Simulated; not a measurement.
Reactions of CH₂BrFO₂Si (`O=CO[SiH](F)Br`).

Gas-phase electronic energies from the program, PBE0-D4/def2-TZVP geometries. CBS: MP2 limit from def2 TZ/QZ plus the TZ coupled-cluster correction, frozen cores. This one scheme is used for every species. For Br outer-core shells are correlated without core-valence functions, which leaves a few kJ/mol of doubt a bond. Scalar relativity is left out up to krypton. Each species was taken in one conformer, which may not be the lowest. Close contacts that the SMILES don't draw, and that count in the energies: Br···B 2.66 Å in `B[SiH](F)Br`.

```json
{"reaction": "`O=CO[SiH](F)Br` + `CN[SiH3]` → `CN[SiH](F)Br` + `O=CO[SiH3]`", "CCSD/CBS(def2) (kcal/mol)": "-5.1"}
{"reaction": "`O=CO[SiH](F)Br` + CH₄ → `C[SiH](F)Br` + `O=CO`", "CCSD/CBS(def2) (kcal/mol)": "20.3"}
{"reaction": "`O=CO[SiH](F)Br` + CH₃NH₂ → `N[SiH](F)Br` + `COC=O`", "CCSD/CBS(def2) (kcal/mol)": "4.4"}
{"reaction": "`O=CO[SiH](F)Br` + `BC[SiH3]` → `B[SiH](F)Br` + `O=COC[SiH3]`", "CCSD/CBS(def2) (kcal/mol)": "58.4"}
```

Q: Give the CCSD(T)/CBS values in the same order. (Best estimate.)

A: Computed: -5.1, 20.2, 4.2, 57.2 kcal/mol.

Largest T1 diagnostic: 0.016, for `O=CO`.

Wall times of runs on species here (5 to 11 atoms): PBE0-D4/def2-TZVP relaxation (13 runs), 0.85 s to 2.3 min each; PBE0-D4/def2-TZVP vibrational analysis (10 runs), 1.7 s to 2.8 min each. They ran on 2 to 4 threads of various AMD EPYC, Arm Neoverse and Intel Xeon processors (where recorded). Some hosts were shared, and the program was a development build.
